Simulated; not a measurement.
Values are calculated unless marked as measured or tabulated.
Fractional charge and spin in the 6p shell of radon: the spin-up occupation runs from 2 to 3 and the spin-down occupation from 2 to 3; the fullest corner is Rn, [Hg] 6p(up 3, down 3). Level of theory: scalar-relativistic Kohn-Sham, PBE, spin-polarised, spherical densities, finite nucleus; Fermi nuclear charge, rms radius of each element as measured or else 0.836 A^(1/3) + 0.57 fm (a radial shooting solver on a logarithmic mesh with Libxc functionals). Energy (eV) above the fullest corner. The planes named below are the two flat planes that join the four corners, with an edge along up + down = one added electron.

| down \ up | 2 | 2.25 | 2.5 | 2.75 | 3 |
|---|---|---|---|---|---|
| 2 | 32.139 | 26.181 | 20.776 | 15.914 | 11.588 |
| 2.25 | 26.181 | 20.820 | 16.000 | 11.712 | 7.946 |
| 2.5 | 20.776 | 16.000 | 11.753 | 8.026 | 4.809 |
| 2.75 | 15.914 | 11.712 | 8.026 | 4.847 | 2.164 |
| 3 | 11.588 | 7.946 | 4.809 | 2.164 | 0.000 |

Corners above the fullest one (they belong to Rn+ and the next ion): (up 3, down 2) 11.588 eV, (up 2, down 3) 11.588 eV, (up 2, down 2) 32.139 eV. With half an added electron in each spin the energy lies 0.165 eV from the planes, and with half an added electron in spin up alone -1.088 eV. The planes are only a guide here: the flat-plane condition holds for ground states with one frontier orbital, while this shell is degenerate and averaged over m.

Time and hardware: 15 timed runs behind this took 0.27 to 0.28 s of wall time each (median 0.28 s), on one thread (processor not recorded).
